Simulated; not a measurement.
Total energies of fac-La(sacac)3 (C₁₅H₂₁LaO₃S₃) from the program at PBE0-D4/def2-TZVP, gas phase (1 Eh = 27.2114 eV = 2625.5 kJ/mol). The reference geometry is relaxed at PBE-D4/def2-SVP.

```csv
state,geometry,energy (Eh)
charge 0 singlet,reference,-2035.34231
charge 1 doublet,reference,-2035.07782
charge -1 doublet,reference,-2035.37762
charge -1 doublet,relaxed at PBE-D4/def2-SVP,-2035.37969
```

In the def2 sets La takes a core potential; there is no spin–orbit coupling. Single mean-field runs in def2-TZVP are fitted with def2-universal-jkfit.

(1) Work out the vertical ionisation energy to the doublet.

(2) Work out the vertical electron affinity, to the doublet.

(3) Give the fundamental gap IE − EA, the Mulliken electronegativity (IE + EA)/2 and the hardness (IE − EA)/2.

(4) How much does the charge -1 doublet relax, and what is the adiabatic electron affinity?

(1) E(charge 1 doublet) − E(charge 0 singlet) = -2035.07782 − (-2035.34231) = 0.26449 Eh = 7.20 eV. For comparison, −ε of the highest occupied level is 6.04 eV at this level, 1.16 eV less.

(2) E(charge 0 singlet) − E(charge -1 doublet) = -2035.34231 − (-2035.37762) = 0.03531 Eh = 0.96 eV. The basis lacks diffuse functions, which makes affinities too small.

(3) From the values in Eh: IE − EA = 0.26449 − 0.03531 = 0.22918 Eh = 6.24 eV; (IE + EA)/2 = 4.08 eV; (IE − EA)/2 = 3.12 eV. The HOMO–LUMO gap of the same run is 4.02 eV, 2.22 eV smaller than the fundamental gap.

(4) Relaxation: -2035.37762 − (-2035.37969) = 0.00207 Eh = 0.06 eV. Adiabatic electron affinity: 0.03738 Eh = 1.02 eV, without zero-point energy. 

At PBE0-D4/def2-TZVP the highest occupied level of the charge -1 doublet lies above zero (up to 0.16 eV). By energy differences its removal costs 0.96 eV (vertical, to the charge 0 singlet, at PBE0-D4/def2-TZVP); self-interaction error and the lack of diffuse functions both raise the level.

Timing: 4 timed runs behind this (PBE0-D4/def2-TZVP single point; inputs of 43 atoms) took 5.5 to 43 s of wall time each, on one NVIDIA H100 GPU, with 2 threads of AMD EPYC 7R13. Launch command: `dft run in.yaml --threads 2 --pin off --events-out ev --progress --plain --max-ram 32768MiB --backend cuda --devices 0, --max-vram 18GiB`. The hosts and some GPUs were shared with other jobs. The program was a development build.
